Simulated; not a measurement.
All-electron atom: the niobium ion Nb2+ in [Kr] 4d1 4f2 (not the ground configuration). All-electron calculation, scalar-relativistic Kohn-Sham, PBE, spin-polarised, spherical densities, finite nucleus; open shells are filled with parallel spins first (spin-orbit coupling, left out, can overturn this in heavy ions); Fermi nuclear charge, rms radius 4.324 fm. Program: a radial shooting solver on a logarithmic mesh with Libxc functionals.

Unscreened Slater integrals over Kohn-Sham orbitals (cm^-1). They are taken over the spin-up orbitals.

| integral | value |
|---|---|
| F0(4f,4f) | 46657 |
| F2(4f,4f) | 23647 |
| F4(4f,4f) | 15236 |
| F6(4f,4f) | 11095 |
| F0(4f,4d) | 60072 |
| F2(4f,4d) | 17838 |
| F4(4f,4d) | 9240.0 |
| G1(4f,4d) | 15789 |
| G3(4f,4d) | 9184.3 |
| G5(4f,4d) | 6313.0 |
| F0(4f,4p) | 61315 |
| F2(4f,4p) | 13310 |
| G2(4f,4p) | 6457.6 |
| G4(4f,4p) | 4220.2 |
| F0(4f,4s) | 61588 |
| G3(4f,4s) | 3984.2 |
| F0(4d,4d) | 120130 |
| F2(4d,4d) | 61246 |
| F4(4d,4d) | 40329 |
| F0(4d,4p) | 134790 |
| F2(4d,4p) | 66751 |
| G1(4d,4p) | 82993 |
| G3(4d,4p) | 50892 |
| F0(4d,4s) | 139230 |
| G2(4d,4s) | 59659 |
| F0(4p,4p) | 156980 |
| F2(4p,4p) | 83020 |
| F0(4p,4s) | 164380 |
| G1(4p,4s) | 111770 |
| F0(4s,4s) | 173130 |

Derived for the open shells (J is the average intra-shell exchange parameter used in DFT+U). 4d: Racah B = F2/49 - 5 F4/441 = 792.7 cm^-1, C = 35 F4/441 = 3201 cm^-1, C/B = 4.04, F4/F2 = 0.658, J = (F2 + F4)/14 = 7255 cm^-1. 4f: F4/F2 = 0.644, F6/F2 = 0.469, J = (286 F2 + 195 F4 + 250 F6)/6435 = 1944 cm^-1.

The run behind this took 0.26 s (wall time) on one thread (processor not recorded).
